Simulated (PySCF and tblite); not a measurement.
Values are calculated unless marked as measured or tabulated.
# Rearrangement: stationary points, barriers and rates

System: C₈H₉N, numbered as in [CH:1]1=[CH:2][C@H:3]2[C@H:4]3[CH:5]=[CH:6][C@@H:7]1[NH:8][C@@H:9]23.

Motion: Cope rearrangement (breaking C3–C4, making C1–C6). The path came from a restrained scan, a climbing-image band and a saddle search at GFN2-xTB; energies are PBE0/pcSseg-1 + D3(BJ)//PBE0-D3(BJ)/def2-SVP, thermal terms GFN2-xTB. Rate constants are transition-state-theory values, counting equivalent paths, without tunnelling. Shieldings: GIAO at the same DFT level; methyl-like tops are averaged, other torsions stay as in the two minima; line shapes leave out couplings. (PySCF 2.14 with density fitting, tblite 0.8.)

```csv
point,symmetry,E(GFN2) kcal/mol,E(DFT) kcal/mol,ZPE change kcal/mol,lowest mode cm⁻¹,dipole D
start,C1,0.0,0.0,0.00,246,1.04
saddle,Cs,11.0,9.5,-1.16,482i,1.04
end,C1,0.0,0.0,0.00,247,1.04
```

```json
{
 "Electronic barrier": "9.5 kcal/mol",
 "Barrier with zero-point energy": "8.4 kcal/mol",
 "ΔH‡ (298 K)": "8.2 kcal/mol",
 "ΔS‡ (298 K, symmetry apart)": "-1.2 cal/(mol K)",
 "Paths": "1 equivalent path",
 "End point": "the same structure with atoms interchanged, or its mirror image",
 "Mean lifetime of the start against this motion at 298 K": "300 ns",
 "Cost": "4.4 min on 1 thread of Arm Neoverse V1 (shared host) (rough), peak memory 1 GiB, launched as `OMP_NUM_THREADS=1 python ens_run.py task.json out`"
}
```

```json
{"T/K": "150", "ΔG‡ kcal/mol": "8.4", "k s⁻¹": "1.7"}
{"T/K": "200", "ΔG‡ kcal/mol": "8.5", "k s⁻¹": "2390"}
{"T/K": "250", "ΔG‡ kcal/mol": "8.5", "k s⁻¹": "1.9×10⁵"}
{"T/K": "298", "ΔG‡ kcal/mol": "8.6", "k s⁻¹": "3.3×10⁶"}
{"T/K": "350", "ΔG‡ kcal/mol": "8.6", "k s⁻¹": "3×10⁷"}
{"T/K": "400", "ΔG‡ kcal/mol": "8.7", "k s⁻¹": "1.5×10⁸"}
{"T/K": "500", "ΔG‡ kcal/mol": "8.8", "k s⁻¹": "1.4×10⁹"}
```

ΔG and ΔG‡ leave out symmetry numbers and mirror images; rates count paths: 1 out.

Sites that the motion interchanges:

```json
{"nucleus": "¹³C", "site": "C4", "ppm": "22.5", "scale": "δ against TMS"}
{"nucleus": "¹³C", "site": "C6", "ppm": "132.3", "scale": "δ against TMS"}
{"nucleus": "¹³C", "site": "C1", "ppm": "133.0", "scale": "δ against TMS"}
{"nucleus": "¹³C", "site": "C3", "ppm": "23.5", "scale": "δ against TMS"}
{"nucleus": "¹H", "site": "H on C1", "ppm": "6.05", "scale": "δ against TMS"}
{"nucleus": "¹H", "site": "H on C3", "ppm": "1.90", "scale": "δ against TMS"}
{"nucleus": "¹H", "site": "H on C4", "ppm": "2.04", "scale": "δ against TMS"}
{"nucleus": "¹H", "site": "H on C6", "ppm": "6.11", "scale": "δ against TMS"}
```

```
nucleus              sites  ¹H MHz  spread Hz  coalescence K  k there s⁻¹
    ¹³C            C4 / C6      90       2485            208         5550
    ¹³C            C4 / C6     250       6902            219      1.5×10⁴
    ¹³C            C4 / C6     600      16564            229      3.7×10⁴
    ¹³C            C1 / C3      90       2478            208         5550
    ¹³C            C1 / C3     250       6884            219      1.5×10⁴
    ¹³C            C1 / C3     600      16523            228      3.7×10⁴
     ¹H  H on C1 / H on C3      90        374            191          836
     ¹H  H on C1 / H on C3     250       1038            200         2320
     ¹H  H on C1 / H on C3     600       2490            208         5550
     ¹H  H on C4 / H on C6      90        366            191          816
     ¹H  H on C4 / H on C6     250       1017            200         2270
     ¹H  H on C4 / H on C6     600       2441            208         5440
```
